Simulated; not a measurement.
The same group exchange along the group B, Al, Ga, In.

Program: an electronic-structure code. Geometries: PBE0-D4/def2-TZVP. ΔE: electronic, gas phase. CCSD(T)/CBS is the MP2 limit (def2-TZVPP, def2-QZVPP) plus CCSD(T) − MP2 in def2-TZVPP, frozen cores. This one scheme is used for every species. Functionals use def2-TZVPP. Elements past krypton have def2 core potentials. For Br, Ga, In outer-core shells are correlated without core-valence functions, which leaves a few kJ/mol of doubt a bond. Scalar relativity is left out up to krypton. One conformer a species, not always the lowest.

| reaction | RPA@PBE/def2-TZVPP (kJ/mol) | ωB97M-V (kJ/mol) | CCSD(T)/CBS(def2) (kJ/mol) |
| --- | --- | --- | --- |
| `NB(N)N` + `N=C(O)Br` → `NB(N)Br` + `N=C(N)O` | -69 | -75 | -72 |
| `[NH2][Al]([NH2])[NH2]` + `N=C(O)Br` → `[NH2][Al]([NH2])[Br]` + `N=C(N)O` | -136 | -150 | -144 |
| `[NH2][Ga]([NH2])[NH2]` + `N=C(O)Br` → `[NH2][Ga]([NH2])[Br]` + `N=C(N)O` | -151 | -169 | -158 |
| `[NH2][In]([NH2])[NH2]` + `N=C(O)Br` → `[NH2][In]([NH2])[Br]` + `N=C(N)O` | -180 | -200 | -192 |

Largest T1 diagnostic: 0.014, for `[NH2][In]([NH2])[NH2]`.

Wall-clock times of runs on species here: PBE0-D4/def2-TZVP vibrational analysis (9 runs), 41 s to 3.2 min each. They ran on 2 to 4 threads of various AMD EPYC, Arm Neoverse and Intel Xeon processors (where recorded). Some shared hosts; development build.
